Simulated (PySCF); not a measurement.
These are B3LYP-D3(BJ)/def2-TZVP // TPSS-D3(BJ)/def2-SVP in PySCF values and carry that method's errors. All species are isolated molecules in the gas phase. One relaxed conformer stands for a flexible species; it need not be the lowest. B3LYP has the VWN-RPA correlation part, as in Gaussian. 

Reference species: [Cu(CO)(CH3)] (neutral, multiplicity 1).

```
Quantity                                                         Value
------------------------------------------------------------  --------
HOMO                                                          -6.45 eV
mean distance from the central atom to its bonded neighbours   1.875 Å
charge on the central atom (meta-Löwdin)                        0.50 e
```

After one change: the HOMO drops by 0.77 eV; the mean distance from the central atom to its bonded neighbours goes up by 0.013 Å; the charge on the central atom (meta-Löwdin) drops by 0.03 e.

### Question
Name the change that produced these shifts. The new species is one of these.
A. [Cu(H2O)(Cl)]
B. [Cu(H2O)(CN)]
C. [Cu(CNH)(CN)]
D. [Cu(CNH)(CH3)]

### Answer
B, [Cu(H2O)(CN)]
